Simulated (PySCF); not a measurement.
Isomers of C5H6F2Si, one GFN2-xTB conformer each. Single-point energies are computed at PBE0/pcSseg-1 (PySCF, gas phase, no added dispersion term), electronic only.

Question: Rank them by PBE0/pcSseg-1 energy, lowest first (kJ/mol).
A. `[CH:1]#[C:2][C@@H:3]([SiH3:4])/[C:5]([F:6])=[CH:7]\[F:8]` with C2–C3–C5–F6 -52°
B. `[F:1][CH2:2][C:3]1=[C:4]([F:5])[CH:6]=[CH:7][SiH2:8]1` with F1–C2–C3–C4 179°

Answer: B (0.0), A (198.5).

As drawn, the higher has a C≡C bond, which the lower lacks. GFN2-xTB itself gives, in the same order: 0.0, 122.4. Both levels put the same isomer lowest.

Which frontier levels, dipoles and rotational constants go with these structures?

| SMILES | HOMO (eV, PBE0/pcSseg-1) | LUMO (eV) | dipole (D) | A, B, C (MHz) |
| --- | --- | --- | --- | --- |
| FCC1=C(F)C=C[SiH2]1 | -6.77 | -1.70 | 1.47 | 2202, 1596, 941.3 |
| C#C[C@@H]([SiH3])/C(F)=C\F | -7.19 | -0.01 | 0.69 | 1959, 1215, 1030 |

Cost: of two timed runs behind this (PBE0/pcSseg-1 NMR shielding; inputs of 14 atoms), the shorter took 21 s of wall time and the longer 41 s, on one thread of Arm Neoverse N1 (where recorded). Some hosts were shared with other jobs.
